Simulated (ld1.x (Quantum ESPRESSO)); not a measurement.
Bk: ultrasoft pseudisation with PBEsol, scalar-relativistic reference atom.

Bk (Z = 97), ultrasoft, made with ld1.x (Quantum ESPRESSO) 7.5 (PBEsol, scalar-relativistic). Core [Xe] 4f14 5d10, reference 5f9 6s2 6p6 6d0 7s1 7p0 (charge +1). Waves: 6s (bound): rcut 1.70, rcutus 1.95 bohr; 7s (bound): rcut 1.70, rcutus 1.95 bohr; 6p (bound): rcut 2.35, rcutus 2.85 bohr; 7p (bound, empty): rcut 2.35, rcutus 2.85 bohr; 6d (bound, empty): rcut 3.90, rcutus 4.55 bohr; 6d channel at -0.05 Ry: rcut 3.90, rcutus 4.55 bohr; 5f (bound): rcut 0.95, rcutus 1.30 bohr; 5f channel at 0.05 Ry: rcut 0.95, rcutus 1.30 bohr. Local part: all-electron potential smoothed inside 3.30 bohr (lloc = -1). Core correction: Bessel-smoothed model core inside 0.70 bohr. Augmentation charge: built from norm-conserving waves at rcut, not smoothed further.

All-electron outer shells of the reference configuration (PBEsol, scalar-relativistic, ld1.x):

```
shell  level (eV)  outermost node (bohr)  outermost maximum (bohr)
   5p     -258.76                   0.37                      0.64
   5d     -127.84                   0.39                      0.71
   6s      -61.11                   0.70                      1.21
   6p      -30.36                   0.80                      1.47
   5f      -10.13                   0.39                      0.89
   7s       -9.24                   1.58                      3.16
   6d       -6.56                   0.96                      2.28
   7p       -5.04                   2.04                      4.37
```

What the tests gave:

- Largest excitation error: +1298 meV (all-electron minus pseudo) for 5f9 6s2 6p6 6d0 7s0 7p0, out of 7 test configurations
- Lowest eigenvalue of the overlap operator: -0.05 (d channel); it is negative, so in a basis up to 400 Ry S is not positive definite and the file is unfit for use

A Bessel basis up to 400 Ry misses an occupied level by 0.32 Ry, so cutoffs and ghosts were not judged. Its overlap operator is not positive definite in a basis up to 400 Ry (lowest eigenvalue d -0.05), so the file is unfit for use: the generalised eigenproblem breaks down once the basis is large enough, and its test numbers describe a broken file. The potential misses its own reference levels by up to 1.0 eV.

Generation and tests took about 3.6 s on one core of a shared server CPU.
